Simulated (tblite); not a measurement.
C6H8OSSi.
Atom-mapped SMILES: `[SiH3:1][O:2]/[CH:3]=[CH:4]\[c:5]1[cH:6][cH:7][cH:8][s:9]1` (hydrogens: H10, H11, H12 on Si1; H13 on C3; H14 on C4; H15 on C6; H16 on C7; H17 on C8)

Computed geometry: GFN2-xTB, gas phase.

**Question.** Give the optimised bond lengths and angles.

**Answer.** 
| bond | length (Å) | order |
| --- | --- | --- |
| Si1–O2 | 1.630 | single |
| O2–C3 | 1.342 | single |
| C3=C4 | 1.339 | double |
| C4–C5 | 1.433 | single |
| C5–C6 | 1.372 | aromatic |
| C6–C7 | 1.407 | aromatic |
| C7–C8 | 1.359 | aromatic |
| C8–S9 | 1.719 | aromatic |
| C5–S9 | 1.737 | aromatic |
| Si1–H10, Si1–H11 | 1.465 | single |
| Si1–H12 | 1.451 | single |
| C3–H13 | 1.083 | single |
| C4–H14 | 1.079 | single |
| C6–H15 | 1.076 | single |
| C7–H16 | 1.076 | single |
| C8–H17 | 1.072 | single |

Bonds in one row agree within 0.01 Å and their mean is given. Orders are formal, as drawn. A selection of angles:
| angle | degrees |
| --- | --- |
| O2–Si1–H10 | 110.0 |
| O2–Si1–H12 | 99.1 |
| H10–Si1–H11 | 108.6 |
| H10–Si1–H12 | 114.4 |
| Si1–O2–C3 | 132.4 |
| O2–C3–C4 | 122.1 |
| O2–C3–H13 | 116.8 |
| C4–C3–H13 | 121.1 |
| C3–C4–C5 | 124.8 |
| C3–C4–H14 | 118.7 |
| C5–C4–H14 | 116.4 |
| C4–C5–C6 | 127.2 |
| C4–C5–S9 | 122.0 |
| C6–C5–S9 | 110.8 |
| C5–C6–C7 | 113.2 |
| C5–C6–H15 | 122.9 |
| C7–C6–H15 | 123.9 |
| C6–C7–C8 | 112.5 |
| C6–C7–H16 | 123.7 |
| C8–C7–H16 | 123.8 |
| C7–C8–S9 | 112.4 |
| C7–C8–H17 | 128.2 |
| S9–C8–H17 | 119.5 |
| C5–S9–C8 | 91.1 |

Torsions: Si1–O2–C3–C4 179° (antiperiplanar); O2–C3–C4–C5 0° (synperiplanar); C3–C4–C5–C6 180° (antiperiplanar).

The C–C distances run from 1.339 Å (C3=C4, drawn double) to 1.433 Å (C4–C5, drawn single), a spread of 0.094 Å. The 5-membered ring C5–C6–C7–C8–S9 has internal angles of 91.1° to 113.2° (sum 540°, against 540° for a flat polygon); it is planar, 0.00 Å rms from its mean plane, widest ring torsion 0°. Of the pairs four or more bonds apart, O2···S9 is among the closest relative to their van der Waals radii: 2.73 Å, 82 % of the sum of Bondi's values. Si1 (oxygen-bound silicon) is distorted tetrahedral (angles from 99.1° to 114.4°). The 9 heavy atoms lie in one plane (0.005 Å rms).

Its GFN2-xTB frequencies are all real (lowest 16 cm⁻¹). One conformer, not necessarily the lowest.

Wall-clock times with 17 atoms in the input: GFN2-xTB harmonic vibrations run, 1.3 s; GFN2-xTB geometry optimisation, 1.6 s. They ran on one thread of Arm Neoverse N1. This isn't a like-for-like benchmark. The hosts were shared with other jobs, which can slow a run.
